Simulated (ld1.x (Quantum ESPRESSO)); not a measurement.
**u(r) = r·R(r): atom against pseudo-atom (einsteinium (Es))**

Columns: radius, all-electron u(r) and pseudo u(r) of the 6d shell (level -0.57 eV) of einsteinium in the configuration [Rn] 5f11 6d0 7s2 7p0; revPBE, scalar-relativistic, TM scheme, ld1.x (Quantum ESPRESSO) 7.5.

```tsv
r (bohr)	all-electron	pseudo
0.210	-0.1107	-0.0020
0.420	0.0712	-0.0154
0.630	0.1878	-0.0481
0.840	0.0717	-0.1029
1.050	-0.0996	-0.1756
1.260	-0.2445	-0.2571
1.470	-0.3475	-0.3363
1.680	-0.4141	-0.4031
1.890	-0.4536	-0.4515
2.100	-0.4745	-0.4805
2.310	-0.4829	-0.4926
2.520	-0.4833	-0.4927
2.730	-0.4788	-0.4855
2.940	-0.4712	-0.4749
3.150	-0.4618	-0.4633
3.360	-0.4513	-0.4517
3.570	-0.4399	-0.4399
3.780	-0.4277	-0.4277
3.990	-0.4149	-0.4149
4.200	-0.4016	-0.4016
4.410	-0.3878	-0.3878
4.620	-0.3738	-0.3738
4.830	-0.3597	-0.3597
5.040	-0.3457	-0.3457
5.250	-0.3319	-0.3319
5.460	-0.3184	-0.3184
```

Q: How many radial nodes do the two functions have?

A: The all-electron 6d function has n − l − 1 = 3 (the table is too coarse to show those close to the nucleus); the pseudo-wave has 0, since the states of the same l below it are removed with the core.

Q: At about which radius was the pseudo-wave matched?

A: 3.85 bohr. The columns agree to 0.0005 from 3.36 bohr on; several derivatives are matched, so the curves merge somewhat inside the radius.

Q: Is the pseudo-wave norm-conserving?

A: Yes: the TM scheme keeps the norm inside the radius equal to the all-electron one, which fixes the energy derivative of the logarithmic derivative at the level.

Run time: the calculation behind this needed 2.5 s of wall time on one thread (processor not recorded).
